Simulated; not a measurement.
Species: Ho+. Configuration: [Xe] 4f10 5d1 6s1 (not the ground configuration).

All-electron calculation, scalar-relativistic Kohn-Sham, LDA (Slater exchange, Perdew-Wang correlation), spin-polarised, spherical densities, finite nucleus; open shells are filled with parallel spins first (spin-orbit coupling, left out, can overturn this in heavy ions); Fermi nuclear charge, rms radius 5.2022 fm. Program: a radial shooting solver on a logarithmic mesh with Libxc functionals.

Energy parts (Ry):
part                       energy
total                 -25213.5921
kinetic                27256.4528
electron-nucleus      -61739.4117
Hartree                 9792.9082
exchange-correlation    -523.5414

Orbitals (lengths in bohr, moments of r in powers of bohr; r(max) is where P^2 peaks; r(90%) holds 90 % of the orbital's charge):
| orbital | occ. | eigenvalue (Ry) | <r^4> | r(90%) | r(max) |
|---|---|---|---|---|---|
| 1s up | 1 | -4075.493 | 9.278e-07 | 0.0376 | 0.01313 |
| 1s down | 1 | -4075.492 | 9.278e-07 | 0.0376 | 0.01313 |
| 2s up | 1 | -682.6266 | 0.0001450 | 0.136 | 0.07468 |
| 2s down | 1 | -682.6185 | 0.0001450 | 0.136 | 0.07468 |
| 2p up | 3 | -605.2088 | 0.0001096 | 0.127 | 0.06062 |
| 2p down | 3 | -605.2026 | 0.0001096 | 0.127 | 0.06062 |
| 3s up | 1 | -153.2963 | 0.005524 | 0.337 | 0.2115 |
| 3s down | 1 | -153.1656 | 0.005514 | 0.337 | 0.2114 |
| 3p up | 3 | -129.6298 | 0.005816 | 0.343 | 0.2079 |
| 3p down | 3 | -129.4998 | 0.005802 | 0.343 | 0.2078 |
| 3d up | 5 | -99.49113 | 0.004579 | 0.324 | 0.1696 |
| 3d down | 5 | -99.38901 | 0.004564 | 0.323 | 0.1695 |
| 4s up | 1 | -31.15853 | 0.1342 | 0.745 | 0.4838 |
| 4s down | 1 | -30.89113 | 0.1344 | 0.745 | 0.4837 |
| 4p up | 3 | -23.35251 | 0.1768 | 0.800 | 0.5053 |
| 4p down | 3 | -23.08948 | 0.1772 | 0.800 | 0.5053 |
| 4d up | 5 | -12.79656 | 0.2741 | 0.894 | 0.5223 |
| 4d down | 5 | -12.53957 | 0.2763 | 0.895 | 0.5223 |
| 5s up | 1 | -4.54838 | 4.689 | 1.81 | 1.122 |
| 5s down | 1 | -4.40248 | 4.790 | 1.82 | 1.127 |
| 5p up | 3 | -2.68054 | 9.744 | 2.18 | 1.277 |
| 5p down | 3 | -2.55560 | 9.941 | 2.19 | 1.284 |
| 4f up | 7 | -1.27805 | 1.928 | 1.35 | 0.5179 |
| 4f down | 3 | -1.04455 | 2.259 | 1.39 | 0.5194 |
| 6s up | 1 | -0.76436 | 262.6 | 4.98 | 3.034 |
| 6s down | 0 | -0.66505 | 310.7 | 5.20 | 3.078 |
| 5d up | 1 | -0.65793 | 103.6 | 3.95 | 1.867 |
| 5d down | 0 | -0.55513 | 121.0 | 4.08 | 1.875 |

The highest occupied level is 5d up at -8.952 eV. The configuration is held as typed, so some empty levels lie below it. Spin moment in Bohr magnetons: 6. The spin density at the nucleus is 43.41 e/bohr^3 (1s 0.14, 2s -1.23, 3s -11.05, 4s 2.37, 5s 7.23, 6s 45.96). Summed over all electrons, <r^2> = 55.42 bohr^2, which gives a Langevin (diamagnetic) susceptibility term of -43.9 x 10^-6 cm^3/mol. The density falls to 0.001 e/bohr^3 at r = 4.49 bohr. The electron density at the nucleus is 8.439e+05 e/bohr^3 (large components only).

The calculation behind this took 0.37 s on one thread (processor not recorded).
